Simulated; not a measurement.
`OB[NH][GaH2]` + `[NH2][AlH2]` → `OB[NH][AlH2]` + `[NH2][GaH2]`  (ligand exchange at a B–N bond)

Calculated with an electronic-structure code (gas phase, PBE0-D4/def2-TZVP geometries, no zero-point term in ΔE). CBS: MP2 limit from def2 TZ/QZ plus the TZ coupled-cluster correction, frozen cores. This one scheme is used for every species. For Ga outer-core shells are correlated without core-valence functions, which leaves a few kJ/mol of doubt a bond. Scalar relativity is left out up to krypton. One conformer a species, not always the lowest. Close contacts that the SMILES don't draw, and that count in the energies: Ga···O 2.21 Å in `OB[NH][GaH2]`.

```json
{"species": "`OB[NH][GaH2]`", "MP2/def2-QZVPP energy (Eh)": "-2081.44487"}
{"species": "`[NH2][AlH2]`", "MP2/def2-QZVPP energy (Eh)": "-299.09314"}
{"species": "`OB[NH][AlH2]`", "MP2/def2-QZVPP energy (Eh)": "-399.71532"}
{"species": "`[NH2][GaH2]`", "MP2/def2-QZVPP energy (Eh)": "-1980.82315"}
```

Problem. Work out ΔE.

Solution. ΔE = (-399.71532) + (-1980.82315) − (-2081.44487) − (-299.09314) = -0.00046 Eh = -0.01 eV. CCSD(T)/CBS gives -0.03 eV.

Largest T1 diagnostic among the species: 0.014.

From PBE to PBE0 (25 % exact exchange), in def2-TZVPP and without D4, ΔE moves by +0.05 eV. At CCSD(T), def2-SVP lies +0.05 eV from the extrapolated value and def2-TZVPP +0.04 eV.

Wall times of runs on species here (6 to 9 atoms): CCSD(T)/def2-SVP single point (4 runs), 0.5 to 6.5 s each; PBE0-D4/def2-TZVP vibrational analysis (4 runs), 11 s to 2.4 min each. They ran on 2 to 4 threads of AMD EPYC 9R45 or Arm Neoverse V2 (where recorded). Some hosts were shared, and the program was a development build.
